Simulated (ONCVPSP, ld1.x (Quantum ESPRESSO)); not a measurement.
**Hardness and transferability of assorted potentials**

Generated with ld1.x 7.5 (TM, RRKJ, ultrasoft, PAW), atompaw 4.2 or ONCVPSP 4.0.1. The cutoff is in Ry: for ld1.x and atompaw files where the sum of valence levels is converged to 10 mRy in a Bessel basis, for ONCV files where the hardest occupied wave has 1 mHa per electron of residual kinetic energy. The error is the largest all-electron minus pseudo excitation energy over each file’s own four to seven test configurations (ionisations up to +4, promotions, holes and added fractions of an electron), all of which were solved. The labels leave out finer settings (local radius, basis sizes, second energies), which also bear on the numbers. Spin-polarised tests are not counted. The rows are a selection from randomly drawn settings: files with unsolved tests, undetermined cutoffs or missed reference levels are left out.

A true bound ghost makes a file unfit for plane-wave use even where its test errors are small: the radial tests pick states by their node count and pass the ghost by.

```csv
element,potential,cutoff (Ry),largest error (meV),bound ghosts
Be,"ONCV, PBE, scalar-relativistic, rc 0.65/0.50/0.50 (spd), local smoothed, core correction no, reference 1s2 2s2, qcut 16.3/19.7/16.2, projectors 3/2/2",235,+484,none
Al,"ONCV, PBE, scalar-relativistic, rc 1.25/1.10/1.35 (spd), local smoothed, core correction yes, reference 2s2 2p6 3s2 3p0.5, qcut 11.6/10.5/8.2, projectors 2/2/2",106,-8.3,none
Ga,"ONCV, LDA (Perdew-Wang 92), scalar-relativistic, rc 1.95/1.85 (sp), local smoothed, core correction yes, reference 4s2 4p0.75, qcut 3.2/4.2, projectors 1/3",27,-93,p
Se,"RRKJ, LDA (PZ), scalar-relativistic, rc 2.20/1.40/1.30 (spd), local p, core correction yes, reference 4s2 4p4",45,-149,d
La,"ONCV, LDA (Perdew-Zunger), scalar-relativistic, rc 2.70/1.75/2.90/2.70 (spdf), local smoothed, core correction no, reference 5s2 5p6 5d1 6s2, qcut 5.5/4.4/3.7/4.5, projectors 3/2/1/2",59,-4.3,none
Ce,"ONCV, PBE, scalar-relativistic, rc 2.60/1.90/1.15/1.35 (spdf), local smoothed, core correction yes, reference 4d10 4f1 5s2 5p6 5d1 6s1, qcut 6/4.2/12.9/13.2, projectors 2/2/2/2",140,-89,s
Th,"ONCV, PBEsol, scalar-relativistic, rc 1.75/2.00/3.60/3.60 (spdf), local smoothed, core correction yes, reference 6s2 6p6 6d1, qcut 3.9/5/4.9/3.5, projectors 2/2/1/2",99,+36,none
```

Q: Fill in the row for O: ONCV, LDA (Perdew-Wang 92), scalar-relativistic, rc 0.85/1.05/0.85 (spd), local d, core correction yes, reference 2s2 2p4, qcut 7.5/6.4/12.7, projectors 1/2/0.

A: cutoff 340 Ry, largest error +1722 meV, bound ghosts: none.

Run times: 8 timed runs behind this needed 2 to 4.8 s of wall time each (median 4.3 s), on one thread (processor not recorded).
